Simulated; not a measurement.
The numbers below are computed, except where a source is named.
Neutral polonium, 84 electrons, occupied as [Hg] 6p4 (the NIST ground configuration). Level of theory: scalar-relativistic Kohn-Sham, HCTH/407, spin-polarised, spherical densities, point nucleus; open shells are filled with parallel spins first (spin-orbit coupling, left out, can overturn this in heavy ions) (a radial shooting solver on a logarithmic mesh with Libxc functionals).

Unscreened Slater integrals over Kohn-Sham orbitals (cm^-1). They are taken over the spin-up orbitals.

\begin{tabular}{lr}
integral & value \\ \hline
F0(6p,6p) & 71785 \\
F2(6p,6p) & 38405 \\
F0(6p,6s) & 81007 \\
G1(6p,6s) & 48416 \\
F0(6p,5d) & 89818 \\
F2(6p,5d) & 26524 \\
G1(6p,5d) & 9418.4 \\
G3(6p,5d) & 8079.6 \\
F0(6s,6s) & 96328 \\
F0(6s,5d) & 114800 \\
G2(6s,5d) & 22363 \\
F0(5d,5d) & 169040 \\
F2(5d,5d) & 88653 \\
F4(5d,5d) & 59455 \\
\end{tabular}

Derived for the open shells (J is the average intra-shell exchange parameter used in DFT+U). 6p: J = F2/5 = 7681 cm^-1.

The run behind this took 0.38 s of wall time on one thread (processor not recorded).
